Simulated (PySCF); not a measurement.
## First-order multiplets

Bonds: Zn1-C2, Zn1-C6, Zn1-N10, Zn1-N14, N10-C11, N10-C12, C12-C13, C13-N14, N14-C15. C2 carries H3, H4, H5; C6 carries H7, H8, H9; C11 carries H16, H17, H18; C12 carries H19; C13 carries H20; C15 carries H21, H22, H23.

- GIAO B3LYP/pcSseg-1 (pcSseg-2 on Zn) shieldings
- J couplings at PBE/pcJ-1 (pcSseg-1 on Zn) (without the spin–dipole term)
- structure optimised with PBE0-D3(BJ)/def2-SVP
- program: PySCF 2.14
- relativity neglected, one computed conformer, averaged over atoms made equivalent by symmetry, fast rotation or ring inversion, no solvent

References, each an isolated molecule treated in the same way: TMS for $^{1}$H (σ = 31.38 ppm), $^{13}$C (σ = 179.24 ppm).

Spectrometer: 400 MHz for $^{1}$H. First-order analysis; couplings under 1 Hz (under 4 Hz in carbon signals) are ignored, and nearly equal couplings are merged; the smaller ones broaden or split the lines further.

Question: What pattern does H19/H20 show ($^{1}$H)?

Answer: A quartet at δ 7.77: 1.6 Hz to H16/H17/H18/H21/H22/H23 (3 × $^{1}$H, 4 bonds away). Lines in Hz from the centre (relative intensity): +2.4 (1), +0.8 (3), -0.8 (3), -2.4 (1). The outer lines are 4.8 Hz apart, the sum of the couplings kept, or 0.012 ppm at this field.

Question: What pattern does H16/H17/H18/H21/H22/H23 show ($^{1}$H)?

Answer: A doublet at δ 3.84: 1.6 Hz to H19/H20 (1 × $^{1}$H, 4 bonds away). Lines in Hz from the centre (relative intensity): +0.8 (1), -0.8 (1). The outer lines are 1.6 Hz apart, the sum of the couplings kept, or 0.004 ppm at this field.

Question: What pattern does C11/C15 show in the proton-coupled $^{13}$C spectrum?

Answer: A quartet of doublets at δ 49.0: 129.9 Hz to H16/H17/H18/H21/H22/H23 (3 × $^{1}$H, 1 bond away), 11.3 Hz to H19/H20 (1 × $^{1}$H, 3 bonds away). Lines in Hz from the centre (relative intensity): +200.5 (1), +189.2 (1), +70.6 (3), +59.3 (3), -59.3 (3), -70.6 (3), -189.2 (1), -200.5 (1). The outer lines are 401.0 Hz apart, the sum of the couplings kept, or 3.987 ppm at this field.

Wall times with 23 atoms in the input: B3LYP/pcSseg-1 Zn:pcSseg-2 NMR shielding, 40 s; PBE/pcJ-1 Zn:pcSseg-1 indirect spin-spin coupling, 64 s. They ran on 2 threads of Intel Xeon at 2.6 GHz. The times give a sense of scale, and aren't a controlled comparison. The hosts were shared with other jobs, which can slow a run.
